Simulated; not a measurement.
Species: O I. Configuration: [He] 2s2 2p4.

Calculated with a radial shooting solver on a logarithmic mesh with Libxc functionals: non-relativistic Kohn-Sham, Wu-Cohen GGA, spin-unpolarised, spherical densities, point nucleus.

Energy parts (eV):
| part | energy |
|---|---|
| total | -2035.910 |
| kinetic | 2030.168 |
| electron-nucleus | -4835.621 |
| Hartree | 990.968 |
| exchange-correlation | -221.426 |

Orbitals (lengths in bohr, moments of r in powers of bohr; <r^-3> diverges for s and p1/2):
orbital  occ.  eigenvalue (eV)  <r^-3>    <r^2>  <1/r>     <r^4>
1s          2        -513.3902       -  0.05405  7.613  0.007658
2s          2         -23.7800       -    1.590  1.279     5.080
2p          4          -9.0090   5.130    2.122  1.107     12.23

The highest occupied level is 2p at -9.009 eV. Virial ratio -V/T = 2.00283. The density falls to 0.001 e/bohr^3 at r = 3.28 bohr. Summed over all electrons, <r^2> = 11.78 bohr^2, which gives a Langevin (diamagnetic) susceptibility term of -9.33 x 10^-6 cm^3/mol.

Time and hardware: the run behind this needed 0.05 s (wall time) on one thread (processor not recorded).
